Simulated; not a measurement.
Species: W+. Configuration: [Kr] 4d10 4f14 5s2 5p5 5d4 6s1 6d1 (not the ground configuration). Calculated with a radial shooting solver on a logarithmic mesh with Libxc functionals: scalar-relativistic Kohn-Sham, PBE, spin-polarised, spherical densities, point nucleus; open shells are filled with parallel spins first (spin-orbit coupling, left out, can overturn this in heavy ions).

Normalised radial functions P(r) = r R(r), r in bohr:

r,5p up
0.003453,0.0135
0.004793,0.0231
0.006654,0.0388
0.009163,0.0631
0.01272,0.1002
0.01766,0.1509
0.02432,0.2077
0.03376,0.2528
0.04686,0.2430
0.06453,0.1311
0.08958,-0.0975
0.1244,-0.3269
0.1713,-0.3205
0.2377,0.0524
0.33,0.4901
0.4545,0.4264
0.6309,-0.2362
0.8758,-0.9047
1.206,-1.0214
1.674,-0.6549
2.324,-0.2473
3.201,-0.0528
4.443,-0.0050
6.168,-0.0002
8.495,0.0000
11.79,0.0000
16.37,0.0000

5p up: eigenvalue -60.293 eV, 3 radial nodes at r = 0.0790, 0.230, 0.571 bohr, <r> = 1.24 bohr, 90 % of the charge inside 1.80 bohr.

The run behind this took 0.36 s (wall time) on one thread (processor not recorded).
